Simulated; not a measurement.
CrCl tetrapyrazinoporphyrazine (C24H8ClCrN16). The state is a quartet with charge 0. Geometry r2SCAN-D4/def2-SVP; atoms count from 1.

```xyz
50

C     6.355   -0.679   -0.746
C     6.228    0.487   -1.541
N     5.065    1.100   -1.758
C     4.036    0.512   -1.148
C     4.162   -0.648   -0.358
N     5.322   -1.268   -0.143
C     2.824   -0.977    0.126
N     2.560   -2.007    0.902
C     1.353   -2.313    1.330
N     0.170   -1.649    1.071
C    -0.869   -2.293    1.713
N    -2.145   -1.965    1.715
C    -2.635   -0.927    1.069
N    -1.951   -0.008    0.299
C    -2.837    0.928   -0.196
N    -2.571    1.964   -0.965
C    -1.365    2.266   -1.396
N    -0.183    1.598   -1.144
C     0.857    2.245   -1.781
N     2.133    1.921   -1.778
C     2.622    0.878   -1.139
N     1.938   -0.043   -0.373
C     0.314    3.395   -2.499
N     0.938    4.299   -3.255
C     0.118    5.222   -3.757
C    -1.278    5.235   -3.516
N    -1.898    4.325   -2.764
C    -1.074    3.408   -2.259
C    -4.177    0.587    0.271
N    -5.341    1.196    0.040
C    -6.374    0.602    0.637
C    -6.247   -0.563    1.432
N    -5.083   -1.173    1.655
C    -4.051   -0.573    1.061
C    -0.328   -3.450    2.420
N    -0.954   -4.364    3.162
C    -0.134   -5.288    3.663
C     1.261   -5.301    3.422
N     1.882   -4.389    2.673
C     1.060   -3.463    2.180
H     7.341   -1.137   -0.608
H     7.118    0.922   -2.012
H     0.567    5.999   -4.387
H    -1.898    6.023   -3.960
H    -7.363    1.055    0.491
H    -7.139   -1.004    1.895
H    -0.584   -6.069    4.288
H     1.881   -6.092    3.862
Cr    0.030    0.116    0.165
Cl    0.347    1.362    1.941
```

Single mean-field runs in def2-SVP are fitted with def2-universal-jkfit.

Estimate the Mulliken populations of the heavy atoms from the PBE0/def2-SVP orbitals of the program.


| atom | charge (e) | spin (α − β) | d electrons |
| --- | --- | --- | --- |
| C1 | 0.04 | 0.00 | – |
| C2 | 0.04 | 0.00 | – |
| N3 | -0.09 | 0.00 | – |
| C4 | -0.02 | 0.00 | – |
| C5 | -0.02 | 0.00 | – |
| N6 | -0.09 | 0.00 | – |
| C7 | 0.19 | 0.02 | – |
| N8 | -0.06 | -0.01 | – |
| C9 | 0.19 | 0.02 | – |
| N10 | -0.46 | -0.07 | – |
| C11 | 0.19 | 0.02 | – |
| N12 | -0.06 | -0.01 | – |
| C13 | 0.19 | 0.02 | – |
| N14 | -0.46 | -0.07 | – |
| C15 | 0.19 | 0.02 | – |
| N16 | -0.06 | -0.01 | – |
| C17 | 0.19 | 0.02 | – |
| N18 | -0.46 | -0.07 | – |
| C19 | 0.19 | 0.02 | – |
| N20 | -0.06 | -0.01 | – |
| C21 | 0.19 | 0.02 | – |
| N22 | -0.46 | -0.07 | – |
| C23 | -0.02 | 0.00 | – |
| N24 | -0.08 | 0.00 | – |
| C25 | 0.04 | 0.00 | – |
| C26 | 0.04 | 0.00 | – |
| N27 | -0.09 | 0.00 | – |
| C28 | -0.02 | 0.00 | – |
| C29 | -0.02 | 0.00 | – |
| N30 | -0.08 | 0.00 | – |
| C31 | 0.04 | 0.00 | – |
| C32 | 0.04 | 0.00 | – |
| N33 | -0.08 | 0.00 | – |
| C34 | -0.02 | 0.00 | – |
| C35 | -0.02 | 0.00 | – |
| N36 | -0.09 | 0.00 | – |
| C37 | 0.04 | 0.00 | – |
| C38 | 0.04 | 0.00 | – |
| N39 | -0.09 | 0.00 | – |
| C40 | -0.02 | 0.00 | – |
| Cr49 | 0.80 | 3.13 | 4.39 |
| Cl50 | -0.21 | -0.01 | – |
Mulliken values depend strongly on the basis.

Where does the spin sit?

Summed by element: C 0.22, N -0.33, H 0.00, Cr 3.13, Cl -0.01, of 3 unpaired in all. Largest on single atoms: Cr49 3.13, N22 -0.07, N14 -0.07.

And the Mayer bond orders between heavy atoms (over 0.3, the first 40 of 53)?

N10–Cr49 0.56 (1.99 Å); N14–Cr49 0.56 (1.99 Å); N18–Cr49 0.56 (1.99 Å); N22–Cr49 0.56 (1.99 Å); Cr49–Cl50 1.16 (2.19 Å); C1–C2 1.30 (1.42 Å); C1–N6 1.54 (1.33 Å); C2–N3 1.54 (1.33 Å); N3–C4 1.53 (1.33 Å); C4–C5 1.30 (1.41 Å); C4–C21 1.04 (1.46 Å); C5–N6 1.53 (1.33 Å); C5–C7 1.04 (1.46 Å); C7–N8 1.57 (1.32 Å); C7–N22 1.20 (1.38 Å); N8–C9 1.57 (1.32 Å); C9–N10 1.20 (1.38 Å); C9–C40 1.04 (1.46 Å); N10–C11 1.20 (1.38 Å); C11–N12 1.57 (1.32 Å); C11–C35 1.04 (1.46 Å); N12–C13 1.57 (1.32 Å); C13–N14 1.20 (1.38 Å); C13–C34 1.04 (1.46 Å); N14–C15 1.20 (1.38 Å); C15–N16 1.57 (1.32 Å); C15–C29 1.04 (1.46 Å); N16–C17 1.57 (1.32 Å); C17–N18 1.20 (1.38 Å); C17–C28 1.04 (1.46 Å); N18–C19 1.20 (1.38 Å); C19–N20 1.57 (1.32 Å); C19–C23 1.04 (1.46 Å); N20–C21 1.57 (1.32 Å); C21–N22 1.20 (1.38 Å); C23–N24 1.53 (1.33 Å); C23–C28 1.30 (1.41 Å); N24–C25 1.54 (1.33 Å); C25–C26 1.30 (1.42 Å); C26–N27 1.54 (1.33 Å).
